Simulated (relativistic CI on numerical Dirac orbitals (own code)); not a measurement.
Slater and spin-orbit integrals, Th LV

Method of calculation: Dirac-Coulomb-Breit CI, separate exchange-only KLI orbitals for each configuration, model QED (radiative potential, 1s self-energy scaled to tabulated hydrogen-like ionisation energies), unscaled Slater integrals (own radial code, finite nucleus).

Slater integrals F^k, G^k are unscaled and averaged over j, outside the closed core [Ar] 3d10; ζ comes from projecting the Hamiltonian with its Breit term on Σ l·s of the shell.

- 4s²4p⁵4d: ζ(4p) = 1.437e+06, F^2(4p,4d) = 318910, G^1(4p,4d) = 391180, G^3(4p,4d) = 251540, ζ(4d) = 176510 cm⁻¹; <r>(4p) = 0.3124, <r^2>(4p) = 0.1109, <r>(4d) = 0.3107, <r^2>(4d) = 0.1105 (bohr units).
- 4s²4p⁵4f: ζ(4p) = 1.4337e+06, F^2(4p,4f) = 326110, G^2(4p,4f) = 243510, G^4(4p,4f) = 182620, ζ(4f) = 36383 cm⁻¹; <r>(4p) = 0.3126, <r^2>(4p) = 0.111, <r>(4f) = 0.2841, <r^2>(4f) = 0.09086 (bohr units).
- 4s4p⁶4d: G^2(4s,4d) = 315700, ζ(4d) = 177190 cm⁻¹; <r>(4s) = 0.3011, <r^2>(4s) = 0.1023, <r>(4d) = 0.3107, <r^2>(4d) = 0.1105 (bohr units).

Averages of the first 10 configurations, taken without configuration mixing, which lowers the lowest level and can move excited configurations by several eV; other configurations of the list can lie among them:

```csv
Configuration,Parity,States,Average energy above the lowest level (eV)
4s²4p⁶,even,1,0.3
4s²4p⁵4d,odd,60,340.7
4s²4p⁵4f,even,84,628.5
4s4p⁶4d,even,20,681.9
4s4p⁶4f,odd,28,970.0
4p⁶4d4f,odd,140,1654.9
4s²4p⁵5s,odd,12,1256.3
4p⁶4d²,even,45,1369.7
4p⁵4d³,odd,720,1705.8
4p⁵4d²4f,even,3780,1987.9
```

The calculation behind this took 1.6 s (wall time) on one thread of Intel Xeon Platinum 8488C (Sapphire Rapids). The host was shared, so the time is rough.
